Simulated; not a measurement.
The numbers below are computed, except where a source is named.
Polarisability of neutral nickel, [Ar] 3d8 4s2, at imaginary frequency. Level of theory: scalar-relativistic Kohn-Sham, LB94 model potential, spin-polarised, spherical densities, finite nucleus; open shells are filled with parallel spins first; Fermi nuclear charge, rms radius 3.7757 fm (a radial shooting solver on a logarithmic mesh with Libxc functionals). Response by self-consistent Sternheimer equations with the Hartree and adiabatic LDA kernel, the relativistic mass of each level held fixed and spin-orbit coupling left out.

| w (hartree) | alpha1(iw) (bohr^3) |
|---|---|
| 0.00266 | 34.96 |
| 0.0143 | 34.84 |
| 0.0360 | 34.20 |
| 0.0697 | 32.29 |
| 0.118 | 28.35 |
| 0.186 | 22.48 |
| 0.280 | 16.04 |
| 0.413 | 10.56 |
| 0.605 | 6.635 |
| 0.892 | 4.060 |
| 1.35 | 2.419 |
| 2.12 | 1.361 |
| 3.59 | 0.6733 |
| 6.94 | 0.2543 |
| 17.5 | 0.05478 |

Static values: alpha1 = 34.96 bohr^3 (5.181 angstrom^3; uncoupled 62.34). C6 = 245.9, triple-dipole C9 = 6110 atomic units. One-pole (London) frequency 4 C6 / (3 alpha1^2) = 0.268 hartree, against 0.351 for minus the highest occupied eigenvalue. Recommended static value: 49 bohr^3 (Schwerdtfeger and Nagle, 2023 table).

Cost: the calculation behind this took 0.88 s (wall time) on one thread (processor not recorded).
